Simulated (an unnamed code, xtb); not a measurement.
## C2H5AlZn: which of two structures lies lower

Structure I is a singlet given by its coordinates and structure II is `[CH3][Al]1[CH2][Zn]1`, a singlet. Both are isolated molecules in the gas phase, relaxed with B3LYP/6-31G*.

I (Å):

```
atom    x (Å)    y (Å)    z (Å)
   C   0.7589   2.3935  -0.2959
   C   1.9760   2.1306   0.2128
  Al   2.2488   0.7573   1.5889
  Zn   3.0902  -1.1021  -0.0316
   H   0.9564  -0.0503   2.0716
   H   3.5787   0.7555   2.4757
   H  -0.1239   1.8268   0.0023
   H   0.5747   3.1842  -1.0261
   H   2.7981   2.7542  -0.1506
```

Close contacts (Å): C1–C2 1.35, C2–Al3 1.96, Al3–Zn4 2.61, C1–H7 1.09, C1–H8 1.09, C2–H9 1.09, Al3–H5 1.60, Al3–H6 1.60.

II (Å):

```xyz
9

C     1.3642    1.7773    2.2312
C     1.8544    0.8927   -1.1998
Al    1.9487    2.0519    0.3646
Zn    3.8507    1.3736   -0.8972
H     2.0654    1.1147    2.7570
H     0.3714    1.3083    2.2632
H     1.3145    2.7128    2.8001
H     1.1374    0.0640   -1.2666
H     1.8588    1.4322   -2.1632
```

Task: Estimate which is lower in electronic energy at CCSD(T)/def2-SVP + ΔMP2/def2-TZVPP, and by roughly how much.

Result: The CCSD(T)/def2-SVP + ΔMP2/def2-TZVPP calculation puts structure I lower, by 68.2 kJ/mol.

The same difference at several levels:

```csv
level,geometry,E(II) − E(I) (kJ/mol),departure from the last row (kJ/mol),"job, with rough time for the two"
B3LYP/6-31G*,B3LYP/6-31G*,+42.0,−26.3,"optimisation, 2.1 min"
HF/def2-SVP,B3LYP/6-31G*,+136.7,+68.4,part of the CCSD(T) run
MP2/def2-SVP,B3LYP/6-31G*,+69.8,+1.6,part of the CCSD(T) run
CCSD(T)/def2-SVP,B3LYP/6-31G*,+84.7,+16.4,single point
CCSD(T)/def2-SVP + ΔMP2/def2-TZVPP,B3LYP/6-31G*,+68.2,,"single point, 73 s"
```

The levels shown agree on the order. The largest departure from CCSD(T)/def2-SVP + ΔMP2/def2-TZVPP is that of HF/def2-SVP, 68.4 kJ/mol. Levels run at GFN2-xTB geometries aren't shown. The last row adds to CCSD(T) the change of the MP2 difference between the two basis sets, here −16.4 kJ/mol, a large step that makes the value less sure.

With harmonic frequencies from B3LYP/6-31G* (ideal gas, rigid rotor, one conformer each, 298.15 K, 1 atm): on the last row, ΔE + ΔZPE = +80.0 kJ/mol. A mode under 50 cm⁻¹ makes harmonic enthalpies and free energies unreliable, so none is given.

The correlated steps freeze 12 core orbitals; the last core shell of Zn is correlated, in a basis made for valence electrons. Programs: unnamed code; the last row on 1 thread of Arm Neoverse V1 on a shared host.
